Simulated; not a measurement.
`FC(F)[O][ZnH]` + `CNC` → `C[N](C)[ZnH]` + `OC(F)F` at 500 K and 1 bar (ligand exchange at a Zn–O bond).

Program: an electronic-structure code. Geometries: PBE0-D4/def2-TZVP. ΔE: electronic, gas phase. CCSD(T)/CBS adds triple-zeta CCSD(T) − MP2 to the extrapolated MP2 energy (def2 sets, frozen cores). Scalar relativity is left out up to krypton. Each species was taken in one conformer, which may not be the lowest.

```json
{"species": "`FC(F)[O][ZnH]`", "CCSD(T)/CBS energy (Eh)": "-2092.41029", "H − E (kJ/mol)": "124.5", "S (J/(mol·K))": "392.2"}
{"species": "`CNC`", "CCSD(T)/CBS energy (Eh)": "-135.00321", "H − E (kJ/mol)": "273.8", "S (J/(mol·K))": "313.8"}
{"species": "`C[N](C)[ZnH]`", "CCSD(T)/CBS energy (Eh)": "-1913.37223", "H − E (kJ/mol)": "271.6", "S (J/(mol·K))": "381.1"}
{"species": "`OC(F)F`", "CCSD(T)/CBS energy (Eh)": "-314.01610", "H − E (kJ/mol)": "125.4", "S (J/(mol·K))": "309.8"}
```

H − E and S are ideal-gas, rigid-rotor, harmonic terms from PBE0-D4/def2-TZVP, for one conformer and one mirror image of each species. 1 Eh = 2625.50 kJ/mol, R = 8.31446 J/(mol·K).

Question: By hand: ΔE, ΔH, ΔS and ΔG.

Answer: ΔE = (-1913.37223) + (-314.01610) − (-2092.41029) − (-135.00321) = 0.02517 Eh = 66.1 kJ/mol. Δ(H − E) = 271.6 + 125.4 − 124.5 − 273.8 = -1.3, so ΔH = 64.8 kJ/mol. ΔS = 381.1 + 309.8 − 392.2 − 313.8 = -15.1 J/(mol·K). ΔG = 64.8 − 500 × (-15.1)/1000 = 72.3 kJ/mol.

Question: By hand: the equilibrium constant, and the temperature at which ΔG would vanish if ΔH and ΔS stayed fixed.

Answer: log₁₀ K = −ΔG/(RT ln 10) = -7.6. ΔH and −TΔS have one sign here, so there is no such temperature.

ΔH outweighs TΔS. A doubt of 5 kJ/mol in ΔE shifts log₁₀ K by 0.5 here. Other conformers and mirror images would add mixing entropy, several J/(mol·K) or more a flexible species. Modes under 60 cm⁻¹, often nearly free rotors, make the harmonic entropy too high. These are equilibria of isolated gas molecules and say nothing of rates. Largest T1 diagnostic: 0.015 (customary marks: 0.02 for closed shells, 0.045 for open ones).

Wall-clock times of runs on species here (6 to 11 atoms): PBE0-D4/def2-TZVP relaxation (4 runs), 12 to 49 s each; PBE0-D4/def2-TZVP vibrational analysis (4 runs), 39 s to 2.5 min each. They ran on 2 to 4 threads of Arm Neoverse N1 or Arm Neoverse V2 (where recorded). Some hosts were shared, and the program was a development build.
